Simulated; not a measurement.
Cf IV, 95 electrons, occupied as [Rn] 5f9 (the NIST ground configuration).

All-electron calculation, scalar-relativistic Kohn-Sham, SOGGA, spin-polarised, spherical densities, finite nucleus; open shells are filled with parallel spins first (spin-orbit coupling, left out, can overturn this in heavy ions); Fermi nuclear charge, rms radius 5.84 fm (estimated from 0.836 A^(1/3) + 0.57 fm). Program: a radial shooting solver on a logarithmic mesh with Libxc functionals.

Energy parts (Ry):
part                        energy
total                  -65805.9973
kinetic                 79536.5307
electron-nucleus      -168378.4715
Hartree                 24077.3197
exchange-correlation    -1041.3762

Orbitals (lengths in bohr, moments of r in powers of bohr; r(max) is where P^2 peaks; r(90%) holds 90 % of the orbital's charge):
| orbital | occ. | eigenvalue (Ry) | r(90%) | r(max) |
|---|---|---|---|---|
| 1s up | 1 | -9957.071 | 0.0231 | 0.007215 |
| 1s down | 1 | -9957.071 | 0.0231 | 0.007215 |
| 2s up | 1 | -1910.177 | 0.0815 | 0.04371 |
| 2s down | 1 | -1910.175 | 0.0815 | 0.04371 |
| 2p up | 3 | -1550.418 | 0.0809 | 0.03807 |
| 2p down | 3 | -1550.416 | 0.0809 | 0.03807 |
| 3s up | 1 | -493.5411 | 0.198 | 0.1243 |
| 3s down | 1 | -493.4920 | 0.198 | 0.1243 |
| 3p up | 3 | -395.1114 | 0.210 | 0.1286 |
| 3p down | 3 | -395.0597 | 0.210 | 0.1286 |
| 3d up | 5 | -317.6808 | 0.198 | 0.1055 |
| 3d down | 5 | -317.6395 | 0.198 | 0.1055 |
| 4s up | 1 | -131.8193 | 0.413 | 0.2758 |
| 4s down | 1 | -131.7864 | 0.413 | 0.2758 |
| 4p up | 3 | -99.73638 | 0.453 | 0.2978 |
| 4p down | 3 | -99.70776 | 0.453 | 0.2979 |
| 4d up | 5 | -70.26762 | 0.479 | 0.3003 |
| 4d down | 5 | -70.23572 | 0.479 | 0.3004 |
| 4f up | 7 | -40.08602 | 0.485 | 0.2576 |
| 4f down | 7 | -40.03755 | 0.485 | 0.2576 |
| 5s up | 1 | -31.75793 | 0.831 | 0.5638 |
| 5s down | 1 | -31.60582 | 0.829 | 0.5631 |
| 5p up | 3 | -21.54385 | 0.947 | 0.6299 |
| 5p down | 3 | -21.35130 | 0.946 | 0.6289 |
| 5d up | 5 | -11.56996 | 1.12 | 0.7041 |
| 5d down | 5 | -11.34584 | 1.12 | 0.7025 |
| 5f up | 7 | -2.50299 | 1.76 | 0.8652 |
| 5f down | 2 | -2.28517 | 1.82 | 0.8644 |
| 6s up | 1 | -6.29928 | 1.82 | 1.180 |
| 6s down | 1 | -6.09997 | 1.84 | 1.184 |
| 6p up | 3 | -3.83970 | 2.28 | 1.420 |
| 6p down | 3 | -3.69574 | 2.31 | 1.432 |

The highest occupied level is 5f down at -31.091 eV. The electron density at the nucleus is 1.147e+07 e/bohr^3 (large components only). For comparison, the ionisation energy in NIST's Atomic Spectra Database is 37.7 eV (semi-empirical). In exact Kohn-Sham theory the highest level is minus the ionisation energy, but local and semilocal functionals leave it too shallow, through self-interaction and a potential that decays too fast; potentials with the right tail come closer. Spin moment in Bohr magnetons: 5. The density falls to 0.001 e/bohr^3 at r = 3.36 bohr. The spin density at the nucleus is -16.72 e/bohr^3 (1s 0.04, 2s -3.42, 3s -20.28, 4s 17.55, 5s -71.68, 6s 61.08). Summed over all electrons, <r^2> = 49.12 bohr^2, which gives a Langevin (diamagnetic) susceptibility term of -38.9 x 10^-6 cm^3/mol.

Time and hardware: the calculation behind this took 0.36 s of wall time on one thread (processor not recorded).
